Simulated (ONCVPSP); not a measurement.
**Scattering properties, ONCV potential for radium (Ra)**

```
Element                 : radium
Generator               : ONCVPSP 4.0.1
Type                    : optimised norm-conserving Vanderbilt (ONCV)
Functional              : LDA (Perdew-Zunger)
Relativity              : scalar-relativistic
Frozen core             : [Xe] 4f14 5d10
Valence charge          : 10
Reference configuration : 6s2 6p6 7s2
Partial waves           : 6s+7s: rc 2.85 bohr, ncon 4, nbas 8, qcut 3.3 1/bohr, 2 projectors; 6p: rc 3.50 bohr, ncon 4, nbas 8, qcut 3.7 1/bohr, 2 projectors, debl 1.2 Ha; d scattering state at 0.24 Ha: rc 3.25 bohr, ncon 4, nbas 7, qcut 3.4 1/bohr, 2 projectors, debl 3.9 Ha
Local potential         : polynomial inside 1.95 bohr (lpopt 1, dvloc0 0 Ha)
Core correction         : none
```

In the d channel the program set the typed energies aside and used 0.050, 3.950 Ha.

The phase is arctan(r·R′/R) of the radial function R(r), unwrapped; energies in Ha, scanned from -3 to 5 Ha. A pole is an energy at which the radial function vanishes at the test radius. The pseudo phase is shifted by a multiple of π to meet the all-electron one at the reference energy, and phase errors are pseudo minus all-electron; the curves can meet again beyond the range given. Levels narrower than the energy grid can be missing from the lists of poles. n/a: not evaluated, since a narrow level or a reset projector energy made the automatic matching unsafe.

| channel | radius (bohr) | reference energy (Ha) | poles, all-electron | poles, pseudo | unbroken range about the reference energy with phases within 0.05 rad | phase error 1 Ha above the reference energy (rad) |
| --- | --- | --- | --- | --- | --- | --- |
| s | 2.90 | -0.13 | -1.19, 1.99 | -1.19, 1.59, 2.61 | below 1.6 | -0.011 |
| p | 3.55 | -0.61 | -0.54, 1.46, 4.51 | -0.54, 1.44, 3.09 | below 2.0 | -0.001 |
| d | 3.31 | 0.05 | 0.48, 3.03 | 0.48, 2.99 | n/a | n/a |

Note: no bound ghost flagged; GHOST(+) flagged for s at 50.6 eV.

Phases in the s channel:

```json
{"E (Ha)": "-2.98", "all-electron": "1.378", "pseudo": "1.377"}
{"E (Ha)": "-2.54", "all-electron": "1.347", "pseudo": "1.347"}
{"E (Ha)": "-2.10", "all-electron": "1.292", "pseudo": "1.292"}
{"E (Ha)": "-1.66", "all-electron": "1.107", "pseudo": "1.107"}
{"E (Ha)": "-1.22", "all-electron": "-1.532", "pseudo": "-1.532"}
{"E (Ha)": "-0.78", "all-electron": "-1.820", "pseudo": "-1.820"}
{"E (Ha)": "-0.34", "all-electron": "-2.060", "pseudo": "-2.060"}
{"E (Ha)": "0.10", "all-electron": "-2.934", "pseudo": "-2.935"}
{"E (Ha)": "0.54", "all-electron": "-4.211", "pseudo": "-4.219"}
{"E (Ha)": "0.98", "all-electron": "-4.514", "pseudo": "-4.526"}
{"E (Ha)": "1.42", "all-electron": "-4.629", "pseudo": "-4.660"}
{"E (Ha)": "1.86", "all-electron": "-4.696", "pseudo": "-5.178"}
{"E (Ha)": "2.30", "all-electron": "-4.750", "pseudo": "-7.800"}
{"E (Ha)": "2.74", "all-electron": "-4.809", "pseudo": "-7.871"}
{"E (Ha)": "3.18", "all-electron": "-4.900", "pseudo": "-7.924"}
{"E (Ha)": "3.62", "all-electron": "-5.145", "pseudo": "-7.994"}
{"E (Ha)": "4.06", "all-electron": "-6.701", "pseudo": "-8.146"}
{"E (Ha)": "4.50", "all-electron": "-7.544", "pseudo": "-9.054"}
{"E (Ha)": "4.94", "all-electron": "-7.698", "pseudo": "-10.624"}
```

The ONCVPSP run behind this took 6.1 s (wall time) on one thread (processor not recorded).
